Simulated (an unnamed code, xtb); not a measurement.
Relative energy of two isomers of C3H5GeNO

Structure a is `N#C[C@@]1([GeH3])CO1`, a singlet and structure b is `N#C[C@@H]1O[C@H]1[GeH3]`, a singlet. Both are isolated molecules in the gas phase, relaxed with B3LYP/def2-SVP.

a (Å):

```tsv
atom	x (Å)	y (Å)	z (Å)
C	-2.6632	1.6155	-0.6009
C	-1.6791	0.5879	-0.3126
C	-2.1383	-0.8176	-0.1671
Ge	0.0080	1.2016	0.5524
N	-3.4096	2.4815	-0.7983
O	-1.4890	-0.3930	-1.3464
H	-0.3279	1.9870	1.8323
H	0.7647	2.0851	-0.4516
H	0.8053	-0.0734	0.8780
H	-1.5701	-1.4963	0.4829
H	-3.2087	-1.0388	-0.2654
```

b (Å):

```json
{"atom": "C", "x (Å)": "-2.7897", "y (Å)": "2.0678", "z (Å)": "-1.3609"}
{"atom": "C", "x (Å)": "-2.1381", "y (Å)": "1.4697", "z (Å)": "-0.2064"}
{"atom": "C", "x (Å)": "-0.9323", "y (Å)": "0.6189", "z (Å)": "-0.3782"}
{"atom": "Ge", "x (Å)": "-0.4936", "y (Å)": "-0.8225", "z (Å)": "0.9028"}
{"atom": "N", "x (Å)": "-3.3289", "y (Å)": "2.5345", "z (Å)": "-2.2743"}
{"atom": "O", "x (Å)": "-0.8500", "y (Å)": "1.9563", "z (Å)": "0.1238"}
{"atom": "H", "x (Å)": "-2.8134", "y (Å)": "1.2905", "z (Å)": "0.6415"}
{"atom": "H", "x (Å)": "-0.5621", "y (Å)": "0.5124", "z (Å)": "-1.4087"}
{"atom": "H", "x (Å)": "-0.8969", "y (Å)": "-2.1816", "z (Å)": "0.2993"}
{"atom": "H", "x (Å)": "1.0205", "y (Å)": "-0.7877", "z (Å)": "1.1751"}
{"atom": "H", "x (Å)": "-1.2784", "y (Å)": "-0.5506", "z (Å)": "2.1991"}
```

Estimate E(b) − E(a) at the level CCSD(T)/def2-SVP + ΔMP2/def2-TZVPP.

Calculated at CCSD(T)/def2-SVP + ΔMP2/def2-TZVPP: E(b) − E(a) = +0.059 eV, so structure a lies lower.

Level by level:

| level | geometry | E(b) − E(a) (eV) | departure from the last row (eV) | job, with rough time for the two |
| --- | --- | --- | --- | --- |
| GFN2-xTB | GFN2-xTB | +0.062 | +0.003 | optimisation |
| HF/STO-3G | GFN2-xTB | 0.000 | −0.059 | single point, 3.3 s |
| r2SCAN-D4/def2-SVP | GFN2-xTB | +0.054 | −0.004 | single point, 13 s |
| B3LYP/def2-SVP | B3LYP/def2-SVP | +0.023 | −0.036 | optimisation, 4 min |
| HF/def2-SVP | B3LYP/def2-SVP | +0.026 | −0.033 | part of the CCSD(T) run |
| MP2/def2-SVP | B3LYP/def2-SVP | +0.074 | +0.015 | part of the CCSD(T) run |
| CCSD(T)/def2-SVP | B3LYP/def2-SVP | +0.060 | +0.002 | single point |
| CCSD(T)/def2-SVP + ΔMP2/def2-TZVPP | B3LYP/def2-SVP | +0.059 |  | single point, 2.9 min |

As drawn, both hold the same kinds of bond in the same numbers.

HF/STO-3G finds them nearly level. The largest departure from CCSD(T)/def2-SVP + ΔMP2/def2-TZVPP is that of HF/STO-3G, 0.059 eV. The last row adds to CCSD(T) the change of the MP2 difference between the two basis sets, here −0.002 eV.

With thermal terms from frequencies at re-optimised GFN2-xTB minima (ideal gas, soft modes damped towards free rotors, one conformer each, 298.15 K, 1 atm): on the last row, ΔE + ΔZPE = +0.060, ΔH = +0.058, ΔG = +0.057 eV.

The correlated steps freeze 14 core orbitals; the filled d shell of Ge is correlated, in a basis made for valence electrons. Codes used: unnamed code, xtb 6.7.1; the last row on 2 threads of Intel(R) Xeon(R) Processor @ 2.50GHz (Skylake/Cascade Lake) on a shared host.
